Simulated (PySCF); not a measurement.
Here is a job for PySCF.
```python
from pyscf import gto, scf, dft, tdscf

mol = gto.M(
    atom='''
B    -0.538819   -0.423762   -0.399222
H    -1.299152   -1.069482   -1.022291
Si   -0.509893    1.518936   -0.681932
H     0.698139    1.932856   -1.418224
H    -0.499575    2.296063    0.568924
H    -1.631204    2.079566   -1.454912
Si    0.673406   -1.380557    0.813951
H     1.377159   -0.551879    1.805482
H     1.738262   -2.068797    0.061457
H     0.021283   -2.436819    1.607403
''',
    basis='6-31g',
    charge=0,
    spin=0,
    verbose=4,
)

mf = dft.RKS(mol)
mf.xc = 'pbe0'
mf.kernel()
td = mf.TDDFT()
td.nstates = 5
td.kernel()
td.analyze()
```

**Question.** Predict the lowest excitation energy found from PBE0/6-31G, TDDFT run with PySCF.

**Answer.** 3.87 eV

**Question.** Give the excitation energies found at the level PBE0/6-31G, TDDFT.

**Answer.** 3.87, 4.53, 5.65, 6.06, 6.19 eV

**Question.** Predict the dipole moment from PBE0/6-31G, TDDFT.

**Answer.** 0.57 D

**Question.** Roughly what does it cost on one core?

**Answer.** very roughly 30 core-seconds.
